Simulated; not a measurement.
All-electron atom: the radon ion Rn43+ in [Kr] 4d7. Method: scalar-relativistic Kohn-Sham, BLYP, spin-polarised, spherical densities, finite nucleus; open shells are filled with parallel spins first (spin-orbit coupling, left out, can overturn this in heavy ions); Fermi nuclear charge, rms radius 5.6915 fm; computed with a radial shooting solver on a logarithmic mesh with Libxc functionals.

Normalised radial functions P(r) = r R(r), r in bohr:

```
   r/bohr * 4d up (the largest magnitude, 1.86, reaches the edge; | marks zero)
0.0007413                             *
0.0009424                             *
 0.001198                             *
 0.001523                             *
 0.001936                             *
 0.002461                             *
 0.003129                             *
 0.003977                             *
 0.005056                             *
 0.006428                             *
 0.008171                             *
  0.01039                             *
  0.01321                             |*
  0.01679                             |*
  0.02134                             | *
  0.02691                             |  *
  0.03421                             |    *
  0.04349                             |       *
  0.05529                             |           *
  0.07029                             |               *
  0.08936                             |                 *
   0.1136                             |               *
   0.1444                             |         *
   0.1836                          *  |
   0.2334            *                |
   0.2967  *                          |
   0.3771  *                          |
   0.4794           *                 |
   0.6095                     *       |
   0.7748                           * |
    0.985                             *
```

4d up: eigenvalue -2218.6 eV, 1 radial node at r = 0.174 bohr, <r> = 0.346 bohr, 90 % of the charge inside 0.504 bohr.

Time and hardware: the calculation behind this took 0.18 s of wall time on one thread (processor not recorded).
